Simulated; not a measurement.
A set of 12 reactions (ligand exchange), with CCSD(T)/CBS values in kJ/mol:

| reaction | ΔE |
| --- | --- |
| `C[SiH2]N[SiH2]F` + `B[SiH2]O` → `B[SiH2]O[SiH2]F` + `C[SiH2]N` | -48.1 |
| `C[SiH2]N[SiH2]F` + `O[Si](O)(O)O` → `O[Si](O)(O)O[SiH2]F` + `C[SiH2]N` | -43.1 |
| `C[S][Cd][SH]` + HCl → `[SH][Cd][Cl]` + CH₃SH | -42.0 |
| `[F][SnH2][GeH3]` + `NC(=O)S` → `O=C(S)[NH][GeH3]` + `[F][SnH3]` | 23.6 |
| `[F][SnH2][GeH3]` + HCl → `[Cl][SnH2][GeH3]` + H–F | -42.7 |
| `C[SiH2]N[SiH2]F` + `N=C(N)S` → `N=C(S)N[SiH2]F` + `C[SiH2]N` | 14.1 |
| `[F][SnH2][GeH3]` + HBr → `[F][SnH2][Br]` + GeH₄ | -60.9 |
| `C[SiH2]N[SiH2]F` + `BN[SiH3]` → `BN([SiH3])[SiH2]C` + `N[SiH2]F` | 9.9 |
| `C[SiH2]N[SiH2]F` + HCl → `C[SiH2]N[SiH2]Cl` + H–F | 41.2 |
| `C[S][Cd][SH]` + H–F → `C[S][Cd][F]` + H₂S | 56.2 |
| `C[S][Cd][SH]` + `CNC` → `C[S][Cd][N](C)C` + H₂S | 116.1 |
| `C[SiH2]N[SiH2]F` + `N=CF` → `F/C=N/[SiH2]F` + `C[SiH2]N` | 19.5 |

Computed with an electronic-structure code on PBE0-D4/def2-TZVP structures; ΔE is electronic, products minus reactants. CCSD(T)/CBS adds triple-zeta CCSD(T) − MP2 to the extrapolated MP2 energy (def2 sets, frozen cores). This one scheme is used for every species. Functionals use def2-TZVPP. B3LYP here is the variant with VWN-RPA as its local correlation; programs differ in this. def2 core potentials past Kr. For Br, Cd, Ge, Sn outer-core shells are correlated without core-valence functions, which leaves a few kJ/mol of doubt a bond. Scalar relativity is left out up to krypton. Each species was taken in one conformer, which may not be the lowest.

(1) Give the mean, mean absolute and largest difference (level minus CCSD(T)/CBS, kJ/mol) for: PBE-D4, PBE0-D4, ωB97X-V, ωB97M-V, B2PLYP, PBE0, B3LYP, HF/def2-TZVPP, MP2/def2-TZVPP, CCSD/def2-TZVPP, HF/def2-QZVPP, SCS-MP2/def2-QZVPP, HF/CBS(def2), MP2/CBS(def2). (Best estimate.)

The largest T1 diagnostic in the set is 0.015, for `NC(=O)S` (customary mark 0.02).

CCSD(T)/CBS is a level of theory with its own doubt, and the functionals carry their triple-zeta basis error, so these figures describe this set and don't rank the functionals.

Results:

(1) Computed: 
| level | mean | mean absolute | largest |
| --- | --- | --- | --- |
| PBE-D4 | 2.2 | 6.1 | 10.6 |
| PBE0-D4 | 1.6 | 3.3 | 7.1 |
| ωB97X-V | -1.2 | 3.8 | -13.1 |
| ωB97M-V | 0.0 | 2.5 | -7.0 |
| B2PLYP | -0.4 | 3.9 | -9.0 |
| PBE0 | 2.2 | 3.9 | 9.4 |
| B3LYP | 0.7 | 6.6 | -15.5 |
| HF/def2-TZVPP | -3.7 | 12.8 | 25.9 |
| MP2/def2-TZVPP | -1.0 | 4.2 | -11.2 |
| CCSD/def2-TZVPP | -0.6 | 3.1 | -9.4 |
| HF/def2-QZVPP | -4.2 | 13.8 | -26.2 |
| SCS-MP2/def2-QZVPP | -1.8 | 2.7 | -8.7 |
| HF/CBS(def2) | -4.3 | 14.0 | -26.3 |
| MP2/CBS(def2) | -0.5 | 3.2 | 10.3 |

Wall-clock times of runs on species here (2 to 15 atoms): PBE-D4/def2-TZVPP single point (31 runs), 0.2 to 14 s each on 2 to 4 threads, plus one NVIDIA H100 GPU for 3 of the runs; B97M-V/def2-TZVPP single point (29 runs), 0.45 to 16 s each on 2 to 4 threads, plus one NVIDIA H100 GPU for 3 of the runs; MP2/def2-QZVPP single point (22 runs), 3.6 to 37 s each on 2 to 4 threads, plus one NVIDIA H100 GPU for 3 of the runs; PBE0-D4/def2-TZVP vibrational analysis (28 runs), 1.2 s to 4.1 min each on 2 to 4 threads, plus one NVIDIA H100 GPU for 2 of the runs. They ran on various AMD EPYC, Arm Neoverse and Intel Xeon processors (where recorded). Some hosts and some GPUs were shared, and the program was a development build.
